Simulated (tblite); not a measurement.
C4H4F3S (doublet state).
Numbering: `[CH3:1][S:2]/[C:3]=[CH:4]\[C:5]([F:6])([F:7])[F:8]` (hydrogens: H9, H10, H11 on C1; H12 on C4)

The geometry is computed with GFN2-xTB (gas phase). This method treats the open shell by occupation alone, without spin polarisation.

Give the optimised bond lengths and angles.

```json
{"bond": "C1–S2", "length (Å)": "1.832", "order": "single"}
{"bond": "S2–C3", "length (Å)": "1.664", "order": "single"}
{"bond": "C3=C4", "length (Å)": "1.310", "order": "double"}
{"bond": "C4–C5", "length (Å)": "1.510", "order": "single"}
{"bond": "C5–F6, C5–F7, C5–F8", "length (Å)": "1.344", "order": "single"}
{"bond": "C1–H9, C1–H10, C1–H11", "length (Å)": "1.085", "order": "single"}
{"bond": "C4–H12", "length (Å)": "1.080", "order": "single"}
```

Bonds in one row agree within 0.01 Å and their mean is given. Orders are formal, as drawn. A selection of angles:
```json
{"angle": "S2–C1–H9", "degrees": "108.9"}
{"angle": "S2–C1–H11", "degrees": "106.8"}
{"angle": "H9–C1–H10", "degrees": "110.7"}
{"angle": "H10–C1–H11", "degrees": "110.5"}
{"angle": "C1–S2–C3", "degrees": "99.2"}
{"angle": "S2–C3–C4", "degrees": "138.9"}
{"angle": "C3–C4–C5", "degrees": "123.6"}
{"angle": "C3–C4–H12", "degrees": "122.3"}
{"angle": "C5–C4–H12", "degrees": "114.0"}
{"angle": "C4–C5–F6", "degrees": "112.4"}
{"angle": "C4–C5–F7", "degrees": "112.8"}
{"angle": "F6–C5–F7", "degrees": "106.0"}
{"angle": "F7–C5–F8", "degrees": "106.8"}
```

Torsions: C1–S2–C3–C4 142° (anticlinal); S2–C3–C4–C5 -14° (synperiplanar); C3–C4–C5–F6 -65° (synclinal). The mirror-image conformer, all signs reversed, is as good.

The C–S distances run from 1.664 Å (S2–C3, drawn single) to 1.832 Å (C1–S2, drawn single), a spread of 0.168 Å. Of the pairs four or more bonds apart, S2···F7 is among the closest relative to their van der Waals radii: 3.34 Å, 102 % of the sum of Bondi's values. The 2 C–C bonds span 1.310 Å (C3=C4, drawn double) to 1.510 Å (C4–C5, drawn single), a spread of 0.200 Å. C4 (carbon bonded to 2 C and H) is planar (angles 123.6°, 122.3° and 114.0°, sum 359.9°, 0.02 Å off the plane of its three neighbours). C3 (carbon bonded to C and S) is bent (angle 138.9°).

Point group: C1 (no symmetry element, even within 0.4 Å). Its lowest GFN2-xTB frequency is 10i cm⁻¹, too small to tell a flat minimum from a shallow saddle. 3 starts were optimised and ended at 0.00, 1.12 and 1.14 kcal/mol (GFN2-xTB); the lowest of these is shown.

Wall-clock times with 12 atoms in the input: GFN2-xTB harmonic vibrations run, 0.55 s; GFN2-xTB geometry optimisation, 0.83 s. They ran on one thread of Intel Xeon Platinum 8259CL. Each time covers all that its run computed. The hosts were shared with other jobs, which can slow a run.
